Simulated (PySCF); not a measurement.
**One elementary step**

Start structure (CH6BClO, singlet), relaxed at PBE0-D4/def2-TZVP:

```
atom    x (Å)    y (Å)    z (Å)
  B1  -0.9202  -0.4208  -0.8780
 Cl2   0.0584   0.3740  -2.2321
  H3  -0.6093  -1.5638  -0.6899
  H4  -2.0876  -0.1589  -0.9574
  H5  -0.5887   1.2810   0.3220
  O6  -0.4582   0.3352   0.4717
  C7   0.8963   0.0958   0.9070
  H8   1.5920   0.3656   0.1132
  H9   0.9565  -0.9684   1.1163
 H10   1.0732   0.6743   1.8123
```

The step: BH₂Cl ([BH2][Cl]) + CH₄O ([CH3][OH]) → CH₅BO ([BH2][O][CH3]) + HCl; bonds formed: Cl2–H5; dative contacts that become bonds: B1–O6; bonds broken: B1–Cl2, H5–O6. Computed with PySCF 2.14 with density fitting (its default auxiliary sets; JK sets also for MP2 and CCSD(T)) (basis: def2-TZVPP and def2-QZVPP); correlated methods freeze the cores. Extrapolation: Hartree–Fock as exp(−7.88 √X), correlation as X^−2.97. Energies below are by CCSD(T) at an estimated basis limit (MP2 extrapolated from triple and quadruple zeta, plus CCSD(T) − MP2 in triple zeta).

Question: What are the electronic barrier and the energy of the step, from the start structure to the end structure? (An estimate is asked for; the value comes from the calculation.)

Answer: Computed: Barrier 21.48 kcal/mol; step energy 0.49 kcal/mol (uphill); reverse barrier, their difference, 20.98 kcal/mol. Barrier and step energy count from the start structure, the reverse barrier from the end structure.

The saddle point: One imaginary mode of 971i cm⁻¹.
| pair | start (Å) | saddle (Å) | end (Å) |
| --- | --- | --- | --- |
| B1–O6 | 1.61 | 1.46 | 1.35 |
| Cl2–H5 | 2.79 | 1.49 | 1.30 |
| B1–Cl2 | 1.85 | 2.29 | 4.08 |
| H5–O6 | 0.97 | 1.29 | 1.84 |

Zero-point energy (harmonic, PBE0-D4): ZPE is 49.30 kcal/mol at the start and 44.97 kcal/mol at the saddle, so the barrier goes from 21.48 to 17.15 kcal/mol.

First-order rate constant out of the start structure at 698 K by transition-state theory, with harmonic vibrational free energies alone and no tunnelling: ΔA‡ = 17.74 kcal/mol, so k = (kB T/h) exp(−ΔA‡/kB T) ≈ 10^8 s⁻¹ (an order of magnitude at best: rotation, the number of equivalent paths and anharmonicity are left out).

The T1 diagnostic stays at or below 0.013.

The step is the kind of ligand exchange by which a precursor binds to a hydroxyl group, or is hydrolysed, in atomic layer deposition of oxides.

Labels in which every atom is bracketed show which atoms are joined, not bond orders.

For scale, one of the runs: CCSD(T)/def2-TZVPP, 219 basis functions, launched by `OMP_NUM_THREADS=4 python run.py`. The run took 10 min on 4 CPU threads of an Arm Neoverse V1 (shared host), with 3.5 GiB of host memory at its peak.
